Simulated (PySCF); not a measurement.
Computed with delta-SCF UKS SCAN, pcX-2 on the ionised atom, pcseg-1 elsewhere, spin-free X2C (PySCF). Geometries: PBE0-D3(BJ)/def2-SVP; isolated species, one conformer each. Values against the vacuum level.

(1) Rank by computed C 1s binding energy, lowest first.
A. C5 in `[BH2:1][O:2][BH:3][O:4][CH:5]([CH3:6])[CH3:7]`
B. C2 in `[CH:1]#[C:2][CH2:3][NH:4][SiH3:5]`
C. C8 in `[CH2:1]=[CH:2][P@:3](=[O:4])([OH:5])[C:6]#[C:7][CH3:8]`
D. C2 in `[F:1][C:2]([F:3])=[C:4]=[S:5]`

Answers

(1) B (290.66 eV), C (291.96 eV), A (292.38 eV), D (295.45 eV).

The highest is bonded to 2 F and C (double bond), the lowest to C (triple bond) and C; the range is 4.79 eV.

1 of these hole states is spin-contaminated (⟨S²⟩ 0.87, against 0.75; counted from 0.85) and less certain.

Run times: 4 timed runs behind this (inputs of 5 to 17 atoms) needed 16 s to 2.7 min of wall time each, on one thread of Arm Neoverse N1 (where recorded). Some hosts were shared with other jobs, which can slow a run.
